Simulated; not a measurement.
Isolated molecules relaxed with PBE0-D4/def2-TZVP; ΔE leaves out vibrations. CCSD(T)/CBS adds triple-zeta CCSD(T) − MP2 to the extrapolated MP2 energy (def2 sets, frozen cores). For Ge outer-core shells are correlated without core-valence functions, which leaves a few kJ/mol of doubt a bond. Scalar relativity is left out up to krypton. Each species was taken in one conformer, which may not be the lowest.

Reaction (ligand exchange at a B–C bond): `FB[CH2][GeH3]` + `O[SiH2]S` → `O[SiH2]SBF` + `[CH3][GeH3]`

| level | ΔE (kJ/mol) |
| --- | --- |
| HF/def2-TZVPP | -48.5 |
| SCS-MP2/def2-TZVPP | -53.1 |
| CCSD(T)/def2-TZVPP | -52.0 |
| MP2/def2-QZVPP | -54.7 |

Q: What does CCSD(T)/CBS give? (An estimate is asked.)

A: The calculation gave: -51.7 kJ/mol. The listed levels differ from it by 3.2, -1.4, -0.3, -3.0 kJ/mol.

Largest T1 diagnostic among the species: 0.013.

In def2-TZVPP, CCSD(T) changes the Hartree–Fock value by −3.5 kJ/mol (the triples alone add −2.2 kJ/mol) and MP2 changes it by −6.5 kJ/mol.

CCSD(T)/CBS has its own doubt, a few kJ/mol and more with outer-core shells, so smaller differences from it don't rank the levels.

Wall-clock times of runs on species here (7 to 10 atoms): PBE0-D4/def2-TZVPP single point (4 runs), 1.6 to 4.7 s each; PBE0-D4/def2-TZVP vibrational analysis (3 runs), 84 s to 2.4 min each. They ran on 2 to 4 threads of various AMD EPYC and Intel Xeon processors (where recorded). Some hosts were shared, so the times are rough. The program was a development build.
